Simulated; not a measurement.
Gas-phase electronic energies from the program, PBE0-D4/def2-TZVP geometries. CCSD(T)/CBS is the MP2 limit (def2-TZVPP, def2-QZVPP) plus CCSD(T) − MP2 in def2-TZVPP, frozen cores. This one scheme is used for every species. DFT in def2-TZVPP. B3LYP here is the variant with VWN-RPA as its local correlation; programs differ in this. Triplets are unrestricted, without spin–orbit coupling. One conformer a species, not always the lowest.

`CB(C)C=S` → `CBC=S` + `[CH2]` (triplet)  (formal loss of a carbene)

(1) Is it downhill or uphill in electronic energy at CCSD(T)/CBS, and by how much? (Estimate.)

(2) What do these levels give: r2SCAN-D4, PBE0-D4, B2PLYP, B3LYP, CCSD(T)/def2-TZVPP, SCS-MP2/def2-QZVPP? (Best estimate.)

Largest T1 diagnostic among the species: 0.019.

Results:

(1) The calculation gave: Uphill: ΔE = +486.1 kJ/mol.

(2) The calculation gave: r2SCAN-D4 461.7, PBE0-D4 481.6, B2PLYP 475.6, B3LYP 469.0, CCSD(T)/def2-TZVPP 473.9, SCS-MP2/def2-QZVPP 495.9 kJ/mol.

The D4 term adds +10.9 kJ/mol with B3LYP and +6.1 kJ/mol with PBE0; it sums over pairs of atoms, weighted by their polarisabilities, and B3LYP, whose exchange is more repulsive, gets the larger term. In def2-TZVPP, CCSD(T) changes the Hartree–Fock value by +125.7 kJ/mol (the triples alone add +8.2 kJ/mol) and MP2 changes it by +138.1 kJ/mol. From PBE to PBE0 (25 % exact exchange), in def2-TZVPP and without D4, ΔE moves by −3.8 kJ/mol.

Wall times of runs on species here (3 to 12 atoms): PBE0-D4/def2-TZVPP single point (3 runs), 0.5 to 3.1 s each on 2 to 4 threads; CCSD(T)/def2-QZVPP single point, 5.5 s on 2 threads; PBE0-D4/def2-TZVP relaxation (3 runs), 2.4 s to 3.9 min each on 2 to 4 threads; CCSD(T)/def2-TZVPP single point (3 runs), 1 s to 2.8 min each on 2 to 4 threads. They ran on various AMD EPYC and Arm Neoverse processors. The hosts were shared, and the program was a development build.
